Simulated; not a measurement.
The numbers below are computed, except where a source is named.
Nb2+, 39 electrons, occupied as [Kr] 4d3.

Code: a radial shooting solver on a logarithmic mesh with Libxc functionals. Model: Dirac Kohn-Sham, PBE, spin-unpolarised, spherical densities, point nucleus; open shells are shared between the two j in proportion to 2j + 1; speed of light set to 116.481 atomic units (0.85 times the physical value, a model run).

Energy parts (Ry):
| part | energy |
|---|---|
| total | -7691.93266 |
| kinetic | 8079.05687 |
| electron-nucleus | -18635.26803 |
| Hartree | 3103.02082 |
| exchange-correlation | -238.74232 |

Orbitals (lengths in bohr, moments of r in powers of bohr; r(max) is where P^2 peaks):
orbital  occ.  eigenvalue (Ry)   r(max)   <1/r>
1s1/2       2        -1396.337  0.02305   43.21
2s1/2       2        -197.6603   0.1316   9.847
2p1/2       2        -181.4054   0.1021   9.814
2p3/2       4        -171.4495   0.1073   9.189
3s1/2       2        -34.11599   0.3915   3.333
3p1/2       2        -28.02101   0.3790   3.226
3p3/2       4        -26.40398   0.3919   3.076
3d3/2       4        -15.79652   0.3324   2.877
3d5/2       6        -15.50351   0.3362   2.839
4s1/2       2         -5.66604    1.022   1.195
4p1/2       2         -3.97929    1.095   1.072
4p3/2       4         -3.75759    1.130   1.030
4d3/2     1.2         -1.40797    1.440  0.7166
4d5/2     1.8         -1.38785    1.456  0.7076

The highest occupied level is 4d5/2 at -18.883 eV. The density falls to 0.001 e/bohr^3 at r = 3.66 bohr.

Run time: the calculation behind this took 0.13 s of wall time on one thread (processor not recorded).
